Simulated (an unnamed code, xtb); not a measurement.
One start, two levels: C2H8Ge2 (intended: SMILES [CH2]1[GeH2][CH2][GeH2]1), H10 moved onto Ge4.

```xyz
12

C      0.4399     0.8030     0.4286
Ge    -0.1234     0.7377    -1.4313
C     -0.5680    -1.1011    -0.9815
Ge    -0.0048    -1.0357     0.8785
H     -0.1695     1.5228     1.0125
H      1.5295     0.9906     0.5168
H     -1.3823     1.6013    -1.6977
H      1.0714     0.8328    -2.4137
H     -1.6577    -1.2888    -1.0697
H      0.8103    -0.0325     1.7518
H     -1.1995    -1.1308     1.8608
H      1.2541    -1.8993     1.1448
```
Charge 0, spin multiplicity 1.

With GFN2-xTB in xtb 6.7.1 the first stationary point (minimum) lies 101.6 kcal/mol below the start; it rearranges (against the intended structure: lost C1–Ge4, C3–H10; formed C1–C3, Ge4–H10), SMILES [GeH3][C@H]1[CH2][GeH2]1; point group C1.

Question: What does PBE0/def2-TZVP, restricted as run in the unnamed code give from the same start?

Answer: A different structure: the first stationary point (minimum) lies 118.7 kcal/mol below the start; it rearranges (against the intended structure: lost C1–Ge4, C3–H10; formed C1–H10), SMILES [CH3][GeH2][CH]=[GeH2]; point group Cs.
Bond lengths (Å): C1–Ge2 1.954, C1–H5 1.091, C1–H6 1.091, C1–H10 1.091, Ge2–C3 1.927, Ge2–H7 1.546, Ge2–H8 1.546, C3–Ge4 1.774, C3–H9 1.087, Ge4–H11 1.530, Ge4–H12 1.528; angles (°): Ge2–C1–H5 110.7, Ge2–C1–H6 109.8, Ge2–C1–H10 110.7, H5–C1–H6 108.4, H5–C1–H10 108.8, H6–C1–H10 108.4, C1–Ge2–C3 111.5, C1–Ge2–H7 109.5, C1–Ge2–H8 109.5, C3–Ge2–H7 109.6, C3–Ge2–H8 109.6, H7–Ge2–H8 107.0, Ge2–C3–Ge4 126.3, Ge2–C3–H9 117.7 (the first ones only). PBE0: Another start of this set ends 27.3 kcal/mol lower at this level (the intended ring: bonds 4 C–Ge, 4 C–H, 4 Ge–H, and a Ge···Ge contact across the ring that falls within the distance criterion; D2h). Bonds are judged by distance (1.2 times the sum of covalent radii, 1.32 for bridging hydrogen, 1.5 where pieces are held stiffly; atoms across a flat four-ring of two O, N, S or halogen bridges, and doubly bridged s-block atoms, are not joined).
